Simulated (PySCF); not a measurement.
Cost against size for one kind of job: PySCF 2.14.0, density-fitted response routines, GIAO PBE0/pcSseg-1 NMR shielding, non-relativistic, gas phase; work: shieldings, charges and field gradients. Hardware: an Arm Neoverse N1 with one thread, on a shared host. Other jobs ran on the host; a repeat could differ by tens of per cent or more.

| species (SMILES) | atoms | electrons | basis functions | SCF cycles | wall time |
| --- | --- | --- | --- | --- | --- |
| [Si-]#[S+] | 2 | 30 | 48 | 11 | ? |
| [GeH3][AsH2] | 7 | 70 | 107 | 11 | 11 s |
| O[SiH2]N([SiH2]O)[SiH2]O | 16 | 82 | 185 | 13 | 47 s |
| CO[SiH2]C/C=C\C=C\F | 20 | 78 | 215 | 14 | 79 s |
| C=C(C)C[SiH2]O/C=C/F | 20 | 78 | 215 | 14 | 67 s |
| C=C[C@@H](O)[Ga@@H-]([NH3+])[O]C | 20 | 90 | 220 | 13 | ? |
| N#CCC#C[C@@H](C=O)[AlH2-][NH3+] | 19 | 80 | 222 | 16 | ? |
| CC#C[C@H](NC)[GeH2][SiH3] | 21 | 96 | 232 | 12 | 91 s |
| CC#[N+][B-](Br)(Br)N(C)C | 18 | 122 | 246 | 13 | 1.9 min |
| CCCC(=O)[SiH2]N([SiH3])[SiH3] | 24 | 96 | 249 | 14 | 1.9 min |

**Question.** Estimate the withheld figures.

**Answer.** `[Si-]#[S+]`: 2.6 s; `C=C[C@@H](O)[Ga@@H-]([NH3+])[O]C`: 90 s; `N#CCC#C[C@@H](C=O)[AlH2-][NH3+]`: 86 s.

**Question.** With all rows, how does the wall time grow with the number of basis functions N?

**Answer.** A straight line through log(time) against log(N) has slope 2.4 between N = 48 and 249, and the rows scatter about it by a factor of about 1.2 (standard error of the fit). This is a fit to these rows, whose iteration counts differ, not the method's formal scaling.
